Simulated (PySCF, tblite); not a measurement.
Problem. Give a GFN2-xTB geometry of `C/C=C/[P@@H+](C)CCCO`. (Charge +1.)

Solution. 
```xyz
25
C7H16OP angstrom
C      3.408    0.971    0.328
C      2.193    0.367   -0.259
C      1.180   -0.129    0.449
P     -0.226   -0.954   -0.277
C     -0.053   -2.701    0.202
C     -1.849   -0.503    0.439
C     -2.238    0.965    0.318
C     -1.965    1.426   -1.111
O     -0.592    1.198   -1.392
H      3.561    1.973   -0.073
H      4.280    0.384    0.039
H      3.357    1.019    1.412
H      2.148    0.338   -1.341
H      1.183   -0.132    1.533
H     -0.185   -1.004   -1.647
H      0.862   -3.106   -0.230
H     -0.902   -3.281   -0.162
H      0.003   -2.799    1.286
H     -1.799   -0.810    1.490
H     -2.586   -1.140   -0.061
H     -3.291    1.095    0.564
H     -1.647    1.569    1.008
H     -2.535    0.819   -1.820
H     -2.231    2.474   -1.253
H     -0.085    1.986   -1.166
```

Orientation and origin are arbitrary. Atoms count from 1 in this order. P4 and O9 aren't drawn bonded (4 bonds apart) but lie 2.45 Å from each other; Cordero's covalent radii sum to 1.73 Å. Of the pairs four or more bonds apart, those above aside, O9···H15 is among the closest relative to their van der Waals radii: 2.25 Å, 83 % of the sum of Bondi's values. The 4 C–C bonds span 1.332 Å (C2=C3, drawn double) to 1.526 Å (C7–C8, drawn single), a spread of 0.194 Å. The C–P distances run from 1.784 Å (C3–P4, drawn single) to 1.830 Å (P4–C6, drawn single), a spread of 0.046 Å.

Bonds between heavy atoms (Å): C1–C2 1.479, C2=C3 1.332, C3–P4 1.784, P4–C5 1.820, P4–C6 1.830, C6–C7 1.523, C7–C8 1.526, C8–O9 1.420.

The geometry is computed with GFN2-xTB (gas phase).

Point group: C1 (no symmetry element, even within 0.4 Å). Its GFN2-xTB frequencies are all real (lowest 54 cm⁻¹). Torsions: C2–C3–P4–C5 110°, C3–P4–C6–C7 61°, P4–C6–C7–C8 46°, C6–C7–C8–O9 -57°, C7–C8–O9–H -91°. 3 starts were optimised and ended at 0.00, 8.41 and 13.98 kcal/mol (GFN2-xTB); the lowest of these is shown.

One conformer stands for the species.

One of the runs behind this, the PBE0/pcSseg-1 NMR shielding run (25 atoms in its input), took 2.3 min of wall time on one thread (processor not recorded).
